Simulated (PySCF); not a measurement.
Molecule: Methane selenol (SMILES C[SeH]).

Molfile (atoms numbered from 1):
```
CH4Se
     RDKit          3D

  6  5  0  0  0  0  0  0  0  0999 V2000
   -0.5395   -0.0106   -0.0125 C   0  0  0  0  0  0  0  0  0  0  0  0
    1.2062    0.8516   -0.0532 Se  0  0  0  0  0  2  0  0  0  0  0  0
   -0.6584   -0.6998   -0.8579 H   0  0  0  0  0  0  0  0  0  0  0  0
   -1.2795    0.7956   -0.1037 H   0  0  0  0  0  0  0  0  0  0  0  0
   -0.6992   -0.5356    0.9377 H   0  0  0  0  0  0  0  0  0  0  0  0
    1.9766   -0.3972    0.0464 H   0  0  0  0  0  0  0  0  0  0  0  0
  1  2  1  0
  1  3  1  0
  1  4  1  0
  1  5  1  0
  2  6  1  0
M  END
```

Geometry PBE0-D3(BJ)/def2-SVP throughout; GIAO in PySCF, gas phase, one conformer, non-relativistic; equivalent atoms averaged; basis pcSseg-2.

(1) How do the shifts δ (against TMS, Me2Se at the same level) depend on the functional? (ppm; last column core-seconds on shared hosts with different chips, so compare them loosely; the GGAs took longer than the global hybrids here, which isn't the general rule, and the cause wasn't traced)

(2) Which nucleus moves most, in ppm?

Results:

(1) 
| functional | kind | C1 | Se2 | H6 | H3/H4/H5 | core-s |
| --- | --- | --- | --- | --- | --- | --- |
| HF | Hartree–Fock | 5.3 | -93.9 | 1.86 | 1.78 | 4.6 |
| LDA | LDA | 4.8 | -192.9 | 1.87 | 1.83 | 7.2 |
| PBE | GGA | 6.9 | -176.1 | 1.63 | 1.85 | 8.4 |
| BLYP | GGA | 8.0 | -183.1 | 1.54 | 1.92 | 8.3 |
| BP86 | GGA | 7.5 | -172.0 | 1.60 | 1.85 | 8.4 |
| OPBE | GGA | 8.3 | -160.5 | 1.69 | 1.82 | 8 |
| KT2 | GGA | 6.5 | -170.7 | 1.61 | 1.88 | 8.3 |
| KT3 | GGA | 8.2 | -167.2 | 1.55 | 1.90 | 8.3 |
| B97-D | GGA | 9.3 | -170.3 | 1.61 | 1.92 | 8.3 |
| B3LYP | global hybrid | 7.2 | -162.6 | 1.62 | 1.86 | 5.8 |
| PBE0 | global hybrid | 6.3 | -150.8 | 1.72 | 1.80 | 5.8 |
| mPW1PW91 | global hybrid | 6.8 | -149.0 | 1.69 | 1.80 | 5.9 |
| WP04 | global hybrid | 11.0 | -159.0 | 1.23 | 1.78 | 5.3 |
| B97-2 | global hybrid | 7.7 | -149.5 | 1.66 | 1.83 | 5 |
| BHandHLYP | global hybrid | 6.2 | -136.7 | 1.72 | 1.82 | 4.9 |
| CAM-B3LYP | range-separated hybrid | 5.1 | -155.3 | 1.72 | 1.79 | 6.8 |
| wB97X-D | range-separated hybrid | 5.5 | -147.9 | 1.68 | 1.72 | 7 |
| LC-wPBE | range-separated hybrid | 3.7 | -134.3 | 1.76 | 1.63 | 9 |

(2) Se2 (selenium bonded to C, H): from -192.9 ppm with LDA to -93.9 ppm with HF. The smallest spread is 0.29 ppm, at H3/H4/H5. Proton shifts span only some 12 ppm, so a few tenths of a ppm matter as much there as several ppm in carbon.

Relativistic effects, spin–orbit coupling among them, are left out; they matter for Se and for the light atoms bonded to it.

Hardware for the timed runs behind this: one thread of Arm Neoverse V2 (where recorded). Some machines were shared with other jobs.
